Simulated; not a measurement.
Mg4+, 8 electrons, occupied as [He] 2s2 2p4. Method: scalar-relativistic Kohn-Sham, PBE, spin-polarised, spherical densities, point nucleus; open shells are filled with parallel spins first; computed with a radial shooting solver on a logarithmic mesh with Libxc functionals.

Local quantities along the radius. ELF = 1/(1 + alpha^2) is the electron localisation function; alpha = (tau - tau_W)/tau_unif compares the Pauli kinetic energy density with that of the uniform gas (summed over spins); -r V(r) is the screened charge that the Kohn-Sham potential of spin up presents (atomic units); r v_xc is r times the local exchange-correlation potential of spin up (hartree bohr). tau is taken from the large components.

r (bohr)    ELF     alpha  -r V(r)    r v_xc
0.004668  1.000  0.005986    11.91  -0.08007
0.005886  1.000  0.006183    11.88  -0.09154
0.007423  1.000  0.006465    11.84   -0.1058
0.009362  1.000  0.006859    11.78   -0.1233
0.01181   1.000  0.007409    11.72   -0.1447
0.01489   1.000  0.008182    11.63   -0.1704
0.01878   1.000  0.009288    11.53   -0.2010
0.02349   1.000   0.01085    11.40   -0.2354
0.02963   1.000   0.01331    11.24   -0.2761
0.03736   1.000   0.01724    11.04   -0.3212
0.04712   0.999   0.02396    10.80   -0.3691
0.05942   0.999   0.03634    10.51   -0.4171
0.07494   0.996   0.06141    10.17   -0.4609
0.0945    0.986    0.1181    9.776   -0.4949
0.1182    0.939    0.2538    9.351   -0.5139
0.1491    0.720    0.6235    8.862   -0.5194
0.188     0.322     1.452    8.325   -0.5142
0.2371    0.175     2.172    7.739   -0.5094
0.2991    0.292     1.558    7.204   -0.6094
0.3771    0.620    0.7831    6.667   -0.7408
0.4756    0.819    0.4700    6.114   -0.8341
0.595     0.872    0.3832    5.616   -0.8672
0.7504    0.862    0.4008    5.179   -0.8236
0.9464    0.777    0.5357    4.825   -0.6934
1.193     0.535    0.9319    4.580   -0.5444
1.505     0.172     2.191    4.476   -0.4698
1.898     0.018     7.388    4.336   -0.3352
2.394     0.001     38.57    4.164   -0.1644
2.995     0.000     312.7    4.061  -0.06064

On this mesh the ELF has minima near r = 0.24 bohr, which separate the shells, and maxima near 0.67 (0.87).

Time and hardware: the calculation behind this needed 0.08 s of wall time on one thread (processor not recorded).
